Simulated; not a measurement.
Task: Coulomb parameter of the 5f shell of the americium ion Am2+ in the model configuration [Rn] 5f5 7p2, as a second difference U = [E(n + 0.25) + E(n - 0.25) - 2 E(n)] / (0.25)^2 with all orbitals relaxed. "Bare": the charge of the atom changes with n. "Screened": the 7p shell takes up the change at fixed total charge, which measures U(5f,5f) + U(7p,7p) - 2 U(5f,7p). All-electron calculation, scalar-relativistic Kohn-Sham, r2SCAN, spin-unpolarised, spherical densities, finite nucleus; meta-GGA in the generalised Kohn-Sham scheme; Fermi nuclear charge, rms radius 5.9048 fm. Program: a radial shooting solver on a logarithmic mesh with Libxc functionals. Estimate both.

Result: U(bare) = 14.049 eV, U(screened by 7p) = 5.697 eV, against the Slater integral F0(5f,5f) = 20.724 eV with frozen orbitals.

Time and hardware: 5 timed runs behind this took 0.12 s of wall time each, on one thread (processor not recorded).
